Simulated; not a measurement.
C3H10SSi can be A, `CC(C)S[SiH3]`, or B, `CCC[SiH2]S`.

Program: an electronic-structure code. Geometries: PBE0-D4/def2-TZVP. ΔE: electronic, gas phase. CBS: MP2 limit from def2 TZ/QZ plus the TZ coupled-cluster correction, frozen cores. Functionals use def2-TZVPP. B3LYP here is the variant with VWN-RPA as its local correlation; programs differ in this. Each species was taken in one conformer, which may not be the lowest.

Problem. Which isomer does CCSD(T)/CBS put lower? Give the gap. (Best estimate.)

Solution. Computed: B, by 39.3 kJ/mol.

Problem. Give E(B) − E(A) in kJ/mol with r2SCAN-D4, PBE0-D4, CCSD(T)/def2-TZVPP, MP2/def2-TZVPP, ωB97M-V, CCSD/def2-TZVPP, B3LYP. (Estimate.)

Solution. Computed: r2SCAN-D4 -40.7, PBE0-D4 -40.8, CCSD(T)/def2-TZVPP -40.4, MP2/def2-TZVPP -38.0, ωB97M-V -42.3, CCSD/def2-TZVPP -42.9, B3LYP -43.4. None reverses the order clearly.

Largest T1 diagnostic: 0.010.

In def2-TZVPP, CCSD(T) changes the Hartree–Fock value by +4.4 kJ/mol (the triples alone add +2.5 kJ/mol) and MP2 changes it by +6.7 kJ/mol. The D4 term adds +4.4 kJ/mol with B3LYP and +2.1 kJ/mol with PBE0; it sums over pairs of atoms, weighted by their polarisabilities, and B3LYP, whose exchange is more repulsive, gets the larger term.

Wall times of runs on species here (15 atoms): PBE0-D4/def2-TZVPP single point (2 runs), 1.9 to 2 s each; PBE0-D4/def2-TZVP relaxation (2 runs), 12 to 18 s each. They ran on one NVIDIA H100 GPU, with 2 threads of AMD EPYC 7R13. The hosts and some GPUs were shared, so the times are rough. The program was a development build.
